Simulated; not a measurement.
All-electron atom: the protactinium ion Pa3+ in [Rn] 5f2.

Method: scalar-relativistic Kohn-Sham, exchange-only LDA, spin-polarised, spherical densities, point nucleus; open shells are filled with parallel spins first (spin-orbit coupling, left out, can overturn this in heavy ions); computed with a radial shooting solver on a logarithmic mesh with Libxc functionals.

Energy parts (eV):
| part | energy |
|---|---|
| total | -739643.68 |
| kinetic | 867041.89 |
| electron-nucleus | -1868723.34 |
| Hartree | 273982.47 |
| exchange | -11944.70 |

Orbitals (lengths in bohr, moments of r in powers of bohr; <r^-3> diverges for s and p1/2; r(max) is where P^2 peaks; r(90%) holds 90 % of the orbital's charge):
orbital,occ.,eigenvalue (eV),r(max),<r^-3>,<r^4>,r(90%)
1s up,1,-112989.5,0.008280,-,2.072e-07,0.0257
1s down,1,-112989.5,0.008280,-,2.072e-07,0.0257
2s up,1,-21054.95,0.04911,-,0.00002855,0.0909
2s down,1,-21054.95,0.04911,-,0.00002855,0.0909
2p up,3,-17556.38,0.04185,45350,0.00002576,0.0886
2p down,3,-17556.38,0.04185,45350,0.00002576,0.0886
3s up,1,-5310.048,0.1390,-,0.001009,0.221
3s down,1,-5309.892,0.1389,-,0.001009,0.221
3p up,3,-4336.758,0.1415,10950,0.001196,0.231
3p down,3,-4336.597,0.1415,10950,0.001196,0.231
3d up,5,-3479.523,0.1155,1229,0.0009217,0.217
3d down,5,-3479.396,0.1155,1229,0.0009217,0.217
4s up,1,-1357.148,0.3096,-,0.02058,0.466
4s down,1,-1357.027,0.3096,-,0.02058,0.466
4p up,3,-1039.201,0.3306,2862,0.02851,0.507
4p down,3,-1039.090,0.3306,2862,0.02851,0.507
4d up,5,-715.0980,0.3338,291.8,0.03604,0.539
4d down,5,-714.9770,0.3338,291.8,0.03602,0.539
4f up,7,-369.5402,0.2905,64.73,0.04264,0.563
4f down,7,-369.3673,0.2905,64.74,0.04257,0.563
5s up,1,-315.5152,0.6457,-,0.3792,0.963
5s down,1,-314.8950,0.6454,-,0.3776,0.962
5p up,3,-217.7815,0.7180,668.1,0.6294,1.09
5p down,3,-216.9572,0.7175,670.7,0.6260,1.09
5d up,5,-114.2215,0.8164,54.69,1.333,1.32
5d down,5,-113.1533,0.8151,55.02,1.325,1.32
5f up,2,-23.4703,1.113,4.950,14.82,2.40
5f down,0,-22.2627,1.111,4.909,15.90,2.44
6s up,1,-67.2048,1.380,-,8.981,2.13
6s down,1,-65.9150,1.381,-,9.095,2.13
6p up,3,-43.4772,1.644,111.7,20.30,2.62
6p down,3,-42.3827,1.648,109.8,20.82,2.63
6d up,0,-21.2120,2.268,5.719,90.35,3.82
6d down,0,-20.4980,2.289,5.480,95.50,3.87
7s up,0,-20.8416,3.108,-,212.1,4.69
7s down,0,-20.3260,3.131,-,220.5,4.74

The highest occupied level is 5f up at -23.470 eV. Summed over all electrons, <r^2> = 52.58 bohr^2, which gives a Langevin (diamagnetic) susceptibility term of -41.6 x 10^-6 cm^3/mol.

Timing: the run behind this took 0.39 s on one thread (processor not recorded).
